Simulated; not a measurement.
Species: Gd3+. Configuration: [Kr] 4d10 4f7 5s1 5p6 6s1 (not the ground configuration). All-electron calculation, scalar-relativistic Kohn-Sham, r2SCAN, spin-polarised, spherical densities, finite nucleus; open shells are filled with parallel spins first (spin-orbit coupling, left out, can overturn this in heavy ions); meta-GGA in the generalised Kohn-Sham scheme; Fermi nuclear charge, rms radius 5.1569 fm. Program: a radial shooting solver on a logarithmic mesh with Libxc functionals.

Local quantities along the radius. ELF = 1/(1 + alpha^2) is the electron localisation function; alpha = (tau - tau_W)/tau_unif compares the Pauli kinetic energy density with that of the uniform gas (summed over spins); -r V(r) is the screened charge that the Kohn-Sham potential of spin up presents (atomic units); 4 pi r^2 rho is in e/bohr; r v_xc is r times the local exchange-correlation potential of spin up (hartree bohr, multiplicative part alone). tau is taken from the large components.

r (bohr)	ELF	alpha	-r V(r)	4 pi r^2 rho	r v_xc
0.0007871	0.999	0.02378	63.77	2.773	-0.1104
0.001058	0.999	0.02403	63.67	4.523	-0.1260
0.001423	0.999	0.02494	63.54	7.286	-0.1479
0.001928	0.999	0.02683	63.36	11.69	-0.1781
0.002592	0.999	0.03005	63.12	18.11	-0.2160
0.003485	0.999	0.03547	62.80	27.26	-0.2634
0.004686	0.998	0.04471	62.37	39.42	-0.3207
0.006351	0.996	0.06185	61.78	54.52	-0.3894
0.008538	0.991	0.09445	61.03	69.67	-0.4646
0.01148	0.974	0.1642	60.06	81.41	-0.5472
0.01543	0.903	0.3282	58.84	85.46	-0.6329
0.02092	0.653	0.7282	57.15	80.89	-0.6281
0.02812	0.364	1.322	55.08	75.49	-0.5913
0.03781	0.373	1.298	52.67	81.87	-0.7027
0.05083	0.626	0.7722	49.85	101.7	-0.9449
0.06889	0.744	0.5872	46.28	113.5	-1.074
0.09262	0.549	0.9071	42.19	98.70	-1.052
0.1245	0.338	1.400	37.56	84.83	-0.9689
0.1674	0.600	0.8172	32.97	97.17	-1.378
0.2269	0.737	0.5978	27.83	90.48	-1.464
0.3051	0.341	1.392	22.69	51.82	-1.151
0.4102	0.372	1.299	18.14	43.45	-1.401
0.5514	0.732	0.6046	13.89	49.40	-1.741
0.7414	0.574	0.8608	10.18	31.14	-1.555
1.005	0.326	1.438	7.542	14.80	-1.376
1.351	0.529	0.9443	5.894	9.221	-1.341
1.816	0.485	1.030	4.619	4.386	-0.9827
2.442	0.180	2.132	4.029	1.385	-0.8009
3.309	0.631	0.7640	3.812	0.4847	-0.7540
4.45	0.953	0.2213	3.462	0.1164	-0.4542
5.982	0.989	0.1034	2.989	0.008476	0.01158
8.043	0.984	0.1285	2.599	0.0001254	0.4006

On this mesh the ELF has minima near r = 0.032, 0.12, 0.35, 1.0, 2.4 bohr, which separate the shells, and maxima near 0.069 (0.74), 0.23 (0.74), 0.55 (0.73), 1.6 (0.58).

Timing: the calculation behind this took 0.23 s of wall time on one thread of Arm Neoverse V2. The host was shared with other jobs, which can slow a run.
